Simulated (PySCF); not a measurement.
Compound: C₇H₇ (charge +1).
SMILES: `[cH+]1cccccc1`

Computed with PySCF at CAM-B3LYP/def2-SVPD, non-relativistic, on one gas-phase PBE0-D3(BJ)/def2-SVP geometry that isn't relaxed in the solvent. The solvent is an IEF-PCM continuum (cavity from Bondi-type radii × 1.2), and excitations are vertical TDDFT with non-equilibrium linear response and a frozen core. Only the electrostatic response of the medium enters.

Gas-phase singlets (H = HOMO, L = LUMO):

| state | E (eV) | λ (nm) | f | leading configurations |
| --- | --- | --- | --- | --- |
| S1 | 4.945 | 251 | 0.000 | H→L+1 48%, H-1→L 48% |
| S2 | 4.945 | 251 | 0.000 | H→L 48%, H-1→L+1 48% |
| S3 | 6.228 | 199 | 0.000 | H-2→L 31%, H-3→L+1 30%, H-2→L+1 19% |
| S4 | 6.257 | 198 | 0.000 | H-2→L 48%, H-3→L+1 48% |
| S5 | 6.257 | 198 | 0.000 | H-2→L+1 49%, H-3→L 48% |

Task: How does the list change in chloroform (ε = 4.711)?

Result: 
```csv
state,E (eV),λ (nm),f,leading configurations,change by rank (eV)
S1,4.918,252,0.000,"H→L 27%, H-1→L+1 27%, H→L+1 23%",-0.027
S2,4.918,252,0.000,"H→L+1 27%, H-1→L 27%, H→L 23%",-0.027
S3,6.119,203,0.787,"H-1→L 39%, H→L+1 39%, H-1→L+1 10%",-0.109
S4,6.119,203,0.788,"H-1→L+1 39%, H→L 39%, H-1→L 10%",-0.138
S5,6.196,200,0.000,"H-2→L 44%, H-3→L+1 38%, H-2→L+1 8%",-0.061
```

Task: Give the list for water (ε = 78.36), n² = 1.78.

Result: 
```json
{"state": "S1", "E (eV)": "4.921", "λ (nm)": "252", "f": "0.000", "leading configurations": "H→L 50%, H-1→L+1 49%", "change by rank (eV)": "-0.024"}
{"state": "S2", "E (eV)": "4.921", "λ (nm)": "252", "f": "0.000", "leading configurations": "H→L+1 50%, H-1→L 50%", "change by rank (eV)": "-0.024"}
{"state": "S3", "E (eV)": "6.165", "λ (nm)": "201", "f": "0.758", "leading configurations": "H-1→L 43%, H→L+1 43%", "change by rank (eV)": "-0.063"}
{"state": "S4", "E (eV)": "6.165", "λ (nm)": "201", "f": "0.759", "leading configurations": "H-1→L+1 43%, H→L 43%", "change by rank (eV)": "-0.092"}
{"state": "S5", "E (eV)": "6.181", "λ (nm)": "201", "f": "0.000", "leading configurations": "H-2→L 47%, H-3→L+1 41%", "change by rank (eV)": "-0.076"}
```

Task: How do the frontier levels move from gas to water?

Result: 
```
orbital  gas (eV)  solvent (eV)  change (eV)
 LUMO+2     -2.74          1.33        +4.07
 LUMO+1     -6.68         -2.30        +4.38
   LUMO     -6.68         -2.30        +4.38
   HOMO    -14.96        -10.58        +4.38
 HOMO-1    -14.96        -10.58        +4.38
 HOMO-2    -16.80        -12.37        +4.43
 HOMO-3    -16.80        -12.37        +4.43
```

The HOMO–LUMO gap goes from 8.28 to 8.28 eV. Rows go by rank; for LUMO+2 the atom shares or the degeneracy differ between the runs, so the row needn't follow one orbital.

Cost: 3 timed runs behind this (TDDFT CAM-B3LYP/def2-SVPD; inputs of 14 atoms) needed 19 to 77 s of wall time each, on one thread of AMD EPYC 7B13 (where recorded). Some hosts were shared with other jobs, which can slow a run.
